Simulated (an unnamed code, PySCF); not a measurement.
Stretching the Si3–H4 bond in H4MgSi (SMILES [MgH][SiH3]) (multiplicity 1 held, fragments rigid). Energies count from the point at 1.491 Å.
Geometry at that point (charge 0, multiplicity 1):
```xyz
6

Mg    -1.2739    -0.6992    -0.1785
H     -2.7546    -1.5120    -0.3860
Si     0.9718     0.5334     0.1362
H      1.6131     0.2497     1.4524
H      0.8377     2.0169     0.0636
H      1.9863     0.1688    -0.8943
```

| level | energy at R = 4.772 Å (eV) | cost |
|---|---|---|
| R-HF/3-21G | 7.083 | - |
| R-HF/6-31G* | 7.067 | - |
| R-HF/def2-TZVPP | 6.713 | - |
| U-PBE/def2-TZVPP | 3.637 | - |
| U-r2SCAN/def2-TZVPP | 3.652 | - |
| R-MP2/6-31G* | 4.827 | - |
| R-MP2/def2-TZVPP | 5.333 | - |
| R-SCS-MP2/def2-TZVPP | 5.052 | - |
| R-CCSD/def2-TZVPP | 4.252 | - |
| U-CCSD/def2-TZVPP | 3.773 | - |
| R-CCSD(T)/def2-TZVPP | 3.079 | ×6 |
| CASSCF(2,2)/def2-TZVPP | 3.430 | - |
| SC-NEVPT2 on CASSCF(2,2)/def2-TZVPP | 3.611 | - |
| FIC-MRCISD+Q on CASSCF(2,2)/def2-TZVPP | 3.784 | - |

The rows run from 3.079 (R-CCSD(T)/def2-TZVPP) to 7.083 eV (R-HF/3-21G). In def2-TZVPP the value moves R-HF 6.713, R-MP2 5.333, R-CCSD 4.252, R-CCSD(T) 3.079, a shift of -3.634 from R-HF to R-CCSD(T). With the bond this far stretched, coupled cluster on a closed-shell reference breaks down: R-CCSD ends too high and R-CCSD(T) too low (U-CCSD gives 3.773 and FIC-MRCISD+Q 3.784 eV), which is a failure of the method and not the bond's true energy.

Restricted levels (R-, RO-) in cc, def2 and unpolarised 6-31G sets keep to the state of the molecule at rest. U- levels take the lowest unrestricted solution at each point, which mixes spins at long bonds. Active spaces are followed from a long bond inwards. Levels need not reach the same state.

Correlated levels freeze the cores. Rows in 3-21G, 6-31G* carry no dispersion term and start afresh at each structure (6-31G* with six Cartesian d functions). MP2/6-31G* freezes PySCF's default core, which is smaller on s-block atoms.

Doubts at one or more of the structures used: a restricted determinant that unrestricted orbitals would lower (R-HF/3-21G, R-HF/6-31G*, R-HF/def2-TZVPP, R-MP2/6-31G*, R-MP2/def2-TZVPP, R-SCS-MP2/def2-TZVPP, R-CCSD/def2-TZVPP, R-CCSD(T)/def2-TZVPP); a spin-contaminated determinant (U-PBE/def2-TZVPP, U-r2SCAN/def2-TZVPP, U-CCSD/def2-TZVPP); other coupled-cluster roots lie near (R-CCSD/def2-TZVPP, R-CCSD(T)/def2-TZVPP); T1 above 0.05 (R-CCSD/def2-TZVPP, R-CCSD(T)/def2-TZVPP).

Programs: unnamed code (Gaussian basis) for Hartree–Fock, density functionals and correlated methods; PySCF for 3-21G rows, 6-31G* rows. Each number belongs to the level named beside it.

Costs are rough ratios of core time to R-PBE/def2-TZVPP (about 2.9 s over the structures, on one shared machine); a dash marks a level with no comparable run of its own.

The unnamed code is a program for electronic structure.
